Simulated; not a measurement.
Reactions of `FC(Br)=C[SiH3]`.

Program: an electronic-structure code. Geometries: PBE0-D4/def2-TZVP. ΔE: electronic, gas phase. CBS: MP2 limit from def2 TZ/QZ plus the TZ coupled-cluster correction, frozen cores. This one scheme is used for every species. Double bonds are as drawn, so ΔE can hold a change between cis and trans. DFT in def2-TZVPP. B3LYP here is the variant with VWN-RPA as its local correlation; programs differ in this. For Br, Ge outer-core shells are correlated without core-valence functions, which leaves a few kJ/mol of doubt a bond. Scalar relativity is left out up to krypton. Each species was taken in one conformer, which may not be the lowest.

```csv
reaction,B3LYP-D4 (kcal/mol),CCSD(T)/CBS(def2) (kcal/mol)
`F/C(Br)=C\[SiH3]` + H₂S → `F/C(S)=C\[SiH3]` + HBr,-4.2,-3.9
`F/C(Br)=C\[SiH3]` + HCl → `F/C(Cl)=C\[SiH3]` + HBr,0.1,0.5
`F/C(Br)=C\[SiH3]` + `OC(S)S` → `OC(S)S[SiH3]` + `C=C(F)Br`,-12.2,-12.5
`F/C(Br)=C\[SiH3]` + `CS[SiH2]O` → `CS[SiH2]O[SiH3]` + `C=C(F)Br`,-23.7,-23.2
`F/C(Br)=C\[SiH3]` + H–F → `F/C=C(\F)Br` + SiH₄,24.0,28.1
`F/C(Br)=C\[SiH3]` + `NC[SiH2]N` → `N[SiH2]C(N)[SiH3]` + `C=C(F)Br`,3.5,3.4
`F/C(Br)=C\[SiH3]` + `O[SiH]([SiH3])S` → `O[SiH](S)[SiH2][SiH3]` + `C=C(F)Br`,-0.7,-0.5
`F/C(Br)=C\[SiH3]` + `[NH2][Ge][OH]` → `[NH2][Ge][O][SiH3]` + `C=C(F)Br`,-23.9,-23.7
`F/C(Br)=C\[SiH3]` + `N=C(N)O` → `N/C(O)=N\[SiH3]` + `C=C(F)Br`,-14.8,-13.9
```

Largest T1 diagnostic: 0.014, for `[NH2][Ge][OH]`.

Wall-clock times of runs on species here: CCSD(T)/def2-TZVPP single point (22 runs), 0.25 s to 7.5 min each. They ran on 2 to 4 threads of various AMD EPYC, Arm Neoverse and Intel Xeon processors (where recorded), plus one NVIDIA H100 GPU for 2 of the runs. Some shared hosts and GPUs; development build.
